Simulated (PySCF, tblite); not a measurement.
Isomers of C3H12OSi2. Level: GFN2-xTB in tblite, geometry and Hessian alike; calculated harmonic values, unscaled, isolated species. Against measured fundamentals such values can be off by several per cent, at times by over 20. Modes of hydrogen on silicon can be 10 to 20 % off. One conformer each.

Electronic energies: PBE0/pcSseg-1 single points on the GFN2-xTB geometries (PySCF, gas phase).

```tsv
SMILES	electronic energy, lowest = 0 (kJ/mol)
C[SiH2][C@@H](C)O[SiH3]	247.7
CC(C)[SiH2]O[SiH3]	110.2
C[SiH2]O[SiH](C)C	0.0
CC(C)[Si@H](O)[SiH3]	196.3
```

Q: How do GFN2-xTB zero-point energies change the relative energies?

A: 
```json
{"SMILES": "C[SiH2]O[SiH](C)C", "ZPE (kJ/mol)": "364.7", "of it from modes above 1550 cm⁻¹": "203.5", "electronic (kJ/mol)": "0.0", "with ZPE, lowest = 0 (kJ/mol)": "0.0", "lowest mode (cm⁻¹)": "5", "rings": "0"}
{"SMILES": "CC(C)[SiH2]O[SiH3]", "ZPE (kJ/mol)": "360.6", "of it from modes above 1550 cm⁻¹": "193.2", "electronic (kJ/mol)": "110.2", "with ZPE, lowest = 0 (kJ/mol)": "106.1", "lowest mode (cm⁻¹)": "18i", "rings": "0"}
{"SMILES": "CC(C)[Si@H](O)[SiH3]", "ZPE (kJ/mol)": "364.2", "of it from modes above 1550 cm⁻¹": "199.9", "electronic (kJ/mol)": "196.3", "with ZPE, lowest = 0 (kJ/mol)": "195.8", "lowest mode (cm⁻¹)": "36", "rings": "0"}
{"SMILES": "C[SiH2][C@@H](C)O[SiH3]", "ZPE (kJ/mol)": "356.4", "of it from modes above 1550 cm⁻¹": "192.9", "electronic (kJ/mol)": "247.7", "with ZPE, lowest = 0 (kJ/mol)": "239.4", "lowest mode (cm⁻¹)": "36", "rings": "0"}
```

The zero-point energies span 8.3 kJ/mol, from `C[SiH2][C@@H](C)O[SiH3]` to `C[SiH2]O[SiH](C)C`. Slightly imaginary modes are left out of the zero-point energy: `CC(C)[SiH2]O[SiH3]` 17.5i cm⁻¹. The order is unchanged.

Q: And how do the electronic energies of GFN2-xTB itself compare?

A: `C[SiH2]O[SiH](C)C` 46.1; `CC(C)[SiH2]O[SiH3]` 0.0; `CC(C)[Si@H](O)[SiH3]` 203.3; `C[SiH2][C@@H](C)O[SiH3]` 170.9 kJ/mol, lowest = 0. Against the energies above, taken from the same isomer `C[SiH2]O[SiH](C)C`, the largest difference is 156.3 kJ/mol.

Wall time of the runs with 18 atoms in the input: PBE0/pcSseg-1 NMR shielding in PySCF (4 runs), 30 to 52 s each. They ran on one thread of various Arm Neoverse processors. The times give a sense of scale. The hosts were shared with other jobs, which can slow a run.
